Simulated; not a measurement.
All-electron atom: Pb I in [Xe] 4f14 5d10 6s1.75 6p2 5f0.25 (fractional occupations, a model configuration). Method: scalar-relativistic Kohn-Sham, LDA (Slater exchange, Perdew-Wang correlation), spin-polarised, spherical densities, finite nucleus; open shells are filled with parallel spins first (spin-orbit coupling, left out, can overturn this in heavy ions); Fermi nuclear charge, rms radius 5.5012 fm; computed with a radial shooting solver on a logarithmic mesh with Libxc functionals.

X-ray form factor f0, the Fourier transform of the density (f0(0) = 82):

sin(theta)/lambda (1/angstrom),f0 (electrons)
0.05,80.537
0.1,77.471
0.15,73.573
0.2,69.498
0.25,65.509
0.3,61.704
0.4,54.808
0.5,48.944
0.6,44.028
0.8,36.261
1,30.194
1.25,24.255
1.5,19.992
2,15.244

Run time: the run behind this took 0.48 s of wall time on one thread (processor not recorded).
